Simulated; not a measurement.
Ce III, 56 electrons, occupied as [Xe] 4f2 (the NIST ground configuration). Method: scalar-relativistic Kohn-Sham, AM05, spin-unpolarised, spherical densities, point nucleus; computed with a radial shooting solver on a logarithmic mesh with Libxc functionals.

Radial electron density D(r) = 4 pi r^2 rho(r):

r (bohr)  D(r) (e/bohr)
0.002903          15.29
0.003934          23.53
0.005332          34.69
0.007226          48.32
0.009793          62.40
0.01327           73.10
0.01784           76.23
0.02418           71.63
0.03278           66.96
0.04442           74.35
0.0602            92.78
0.08159           99.36
0.1097            83.15
0.1487            73.75
0.2015            85.58
0.2731            71.72
0.3701            36.90
0.5015            33.72
0.6797            34.35
0.9139            18.70
1.239             9.726
1.679             6.871
2.275             3.013
3.083            0.6103
4.178           0.05456
5.618          0.002787

D(r) has 4 maxima, at r = 0.0171, 0.0759, 0.215, 0.598 bohr, and minima at 0.0330, 0.141, 0.434 bohr, inside which lie 1.96, 11.13, 29.00 electrons.

Time and hardware: the run behind this took 0.14 s of wall time on one thread (processor not recorded).
